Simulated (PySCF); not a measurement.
Isomers of C7H11NSi.

All values: PBE0/pcSseg-1 (PySCF) at GFN2-xTB geometries, gas phase, one conformer each.

(1) Rank by the lowest Hirshfeld charge on any atom, highest value first.
A. `[CH:1]#[C:2][CH2:3][CH:4]([CH2:5][C:6]#[CH:7])[NH:8][SiH3:9]` with C2–C3–C4–C5 62°, C3–C4–C5–C6 63°, C3–C4–N8–Si9 -158°
B. `[CH3:1][CH2:2][C:3]1=[CH:4][C@H:5]([SiH2:6][C:7]#[N:8])[CH2:9]1` with C1–C2–C3–C4 106°, C4–C5–Si6–C7 -171°
C. `[CH2:1]=[CH:2][CH2:3][c:4]1[cH:5][cH:6][n:7]([SiH3:8])[cH:9]1` with C1–C2–C3–C4 121°, C2–C3–C4–C5 -82°
D. `[H]/[N:6]=[CH:5]/[C:4](=[CH:3]/[C:2]#[CH:1])[SiH:7]([CH3:8])[CH3:9]` with C3–C4–C5–N6 0°, C3–C4–Si7–C8 -61°

(2) Rank by LUMO energy, lowest first.
A. `[CH:1]#[C:2][CH2:3][CH:4]([CH2:5][C:6]#[CH:7])[NH:8][SiH3:9]` with C2–C3–C4–C5 62°, C3–C4–C5–C6 63°, C3–C4–N8–Si9 -158°
B. `[CH3:1][CH2:2][SiH2:3][C:4]1=[CH:5][C@@H:6]([C:7]#[N:8])[CH2:9]1` with C1–C2–Si3–C4 180°, C2–Si3–C4–C5 -1°
C. `[CH3:1][CH2:2][C:3]1=[CH:4][C@H:5]([SiH2:6][C:7]#[N:8])[CH2:9]1` with C1–C2–C3–C4 106°, C4–C5–Si6–C7 -171°
D. `[H]/[N:6]=[CH:5]/[C:4](=[CH:3]/[C:2]#[CH:1])[SiH:7]([CH3:8])[CH3:9]` with C3–C4–C5–N6 0°, C3–C4–Si7–C8 -61°
E. `[CH2:1]=[CH:2][CH2:3][c:4]1[cH:5][cH:6][n:7]([SiH3:8])[cH:9]1` with C1–C2–C3–C4 121°, C2–C3–C4–C5 -82°

Answers

(1) C (-0.114 e), B (-0.206 e), D (-0.217 e), A (-0.239 e).

(2) D (-2.18 eV), B (-0.69 eV), C (-0.29 eV), E (0.29 eV), A (0.47 eV).

All values together:

```csv
SMILES,μ (D),HOMO (eV),LUMO (eV),lowest IAO charge (e),highest IAO charge (e),lowest Hirshfeld charge (e),highest Hirshfeld charge (e)
CCC1=C[C@H]([SiH2]C#N)C1,4.43,-7.20,-0.29,-0.412 (C),+0.752 (Si),-0.206 (N),+0.381 (Si)
CC[SiH2]C1=C[C@@H](C#N)C1,4.18,-7.96,-0.69,-0.531 (C),+0.747 (Si),-0.235 (N),+0.341 (Si)
[H]/N=C/C(=C/C#C)[SiH](C)C,1.42,-6.96,-2.18,-0.715 (C),+0.908 (Si),-0.217 (C),+0.372 (Si)
C#CCC(CC#C)N[SiH3],0.31,-6.87,0.47,-0.677 (N),+0.744 (Si),-0.239 (N),+0.346 (Si)
C=CCc1ccn([SiH3])c1,1.73,-6.15,0.29,-0.350 (N),+0.760 (Si),-0.114 (C),+0.384 (Si)
```

Conformers: `[CH3:1][CH2:2][C:3]1=[CH:4][C@H:5]([SiH2:6][C:7]#[N:8])[CH2:9]1` with C1–C2–C3–C4 106°, C4–C5–Si6–C7 -171°; `[CH3:1][CH2:2][SiH2:3][C:4]1=[CH:5][C@@H:6]([C:7]#[N:8])[CH2:9]1` with C1–C2–Si3–C4 180°, C2–Si3–C4–C5 -1°; `[H]/[N:6]=[CH:5]/[C:4](=[CH:3]/[C:2]#[CH:1])[SiH:7]([CH3:8])[CH3:9]` with C3–C4–C5–N6 0°, C3–C4–Si7–C8 -61°; `[CH:1]#[C:2][CH2:3][CH:4]([CH2:5][C:6]#[CH:7])[NH:8][SiH3:9]` with C2–C3–C4–C5 62°, C3–C4–C5–C6 63°, C3–C4–N8–Si9 -158°; `[CH2:1]=[CH:2][CH2:3][c:4]1[cH:5][cH:6][n:7]([SiH3:8])[cH:9]1` with C1–C2–C3–C4 121°, C2–C3–C4–C5 -82°.

Time and hardware: 5 timed runs behind this (PBE0/pcSseg-1 NMR shielding; inputs of 20 atoms) needed 39 s to 1.7 min of wall time each (median 77 s), on one thread of various Arm Neoverse processors. The hosts were shared with other jobs.
